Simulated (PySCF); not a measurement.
H2ClSi, charge +1, singlet, at a GFN2-xTB geometry (a state made from the parent by changing its charge). Base run: PySCF with HF/aug-cc-pVDZ.

Geometry (Å):
```xyz
4

Si    -0.9427     0.0101    -0.0271
Cl     0.9810    -0.0105     0.0282
H     -1.7260     1.2387    -0.0665
H     -1.7531    -1.2013    -0.0334
```
Charge +1, spin multiplicity 1.
All else is at PySCF's defaults.

Variants of this job, named by their change:

```
change                      E (Eh)  HOMO (eV)  HOMO-LUMO gap (eV)  core-seconds (rough)        outcome
----------------------  ----------  ---------  ------------------  --------------------  -------------
base                    -749.32523     -19.30               13.24                   0.8      converged
functional = pw91,pw91  -750.55473     -14.76                4.23                     3      converged
functional = tpssh               ?          ?                   ?                     4      converged
functional = mn15       -750.34036     -16.78                7.60                     4      converged
functional = lc_wpbe             ?          ?                   ?                     7      converged
functional = revpbe     -750.44582     -14.69                4.31                     3      converged
functional = b97m_v     -750.39416     -15.11                4.83                    40      converged
functional = o3lyp      -750.58057     -15.33                5.40                     3      converged
functional = pw6b95              -          -                   -                     -  not converged
functional = x3lyp      -750.53163     -15.86                6.18                     3      converged
functional = hse06               ?          ?                   ?                    10      converged
functional = scan       -750.63735     -15.05                4.79                     3      converged
functional = wb97m_v    -750.54292     -18.27               10.79                    50      converged
```

Task: Some entries are withheld; supply them.

Result: 
- functional = tpssh, E (Eh): -750.62524
- functional = tpssh, HOMO (eV): -15.41
- functional = tpssh, HOMO-LUMO gap (eV): 5.46
- functional = lc_wpbe, E (Eh): -750.36302
- functional = lc_wpbe, HOMO (eV): -18.84
- functional = lc_wpbe, HOMO-LUMO gap (eV): 11.60
- functional = hse06, E (Eh): -750.34675
- functional = hse06, HOMO (eV): -15.66
- functional = hse06, HOMO-LUMO gap (eV): 5.73

Total energies compare only within one method and basis.
